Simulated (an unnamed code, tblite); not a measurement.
Cost and result up the ladder for Si(vinyl)4 (C₈H₁₂Si) (21 atoms). Charge 0, multiplicity 1. Geometry: r2SCAN-D4/def2-SVP.

```xyz
21

Si    0.026    0.031    0.060
C     0.956   -0.999   -1.210
C     1.461   -0.529   -2.363
H     1.056   -2.076   -1.012
H     1.401    0.534   -2.632
H     1.956   -1.182   -3.093
C     0.818    1.725    0.253
C     2.066    2.058   -0.110
H     0.204    2.499    0.739
H     2.734    1.339   -0.600
H     2.476    3.061    0.065
C     0.059   -0.852    1.722
C    -0.748   -1.868    2.065
H     0.825   -0.542    2.449
H    -1.536   -2.236    1.395
H    -0.661   -2.383    3.031
C    -1.743    0.265   -0.532
C    -2.843    0.235    0.237
H    -1.872    0.477   -1.604
H    -2.788    0.027    1.313
H    -3.845    0.417   -0.173
```

The unnamed code on 2 threads of AMD EPYC 7R13 on a shared host and a share (18 GiB) of an NVIDIA H100 80GB HBM3; xTB runs through tblite. Times are rough, summed over both states, and most runs start from the orbitals of an earlier one. PBE0-D4/def2-TZVP serves as the yardstick here, not as an exact answer. The other state is a doublet.

The xTB rows come from tblite. LC-ωPBE has ω = 0.4 bohr⁻¹. HOMO above LUMO, or a gap near zero within one spin, warns that the state may not be the lowest or that an electron is smeared out.

Raw xTB energies of ions are shifted by several eV.

| level | functions | wall time | vertical IE (eV) | difference from PBE0-D4/def2-TZVP (eV) | remarks |
| --- | --- | --- | --- | --- | --- |
| GFN2-xTB | 53 | – | 12.70 | 3.55 | – |
| GFN1-xTB | 65 | – | 13.77 | 4.61 | – |
| PBE-D4/def2-TZVP | 357 | 31 s | 8.75 | -0.41 | gap within one spin near zero (+1 doublet) |
| LC-ωPBE/def2-TZVP (with forces) | 357 | 40 s | 9.76 | 0.60 | – |
| PBE0-D4/def2-TZVP | 357 | 46 s | 9.16 | 0.00 | – |
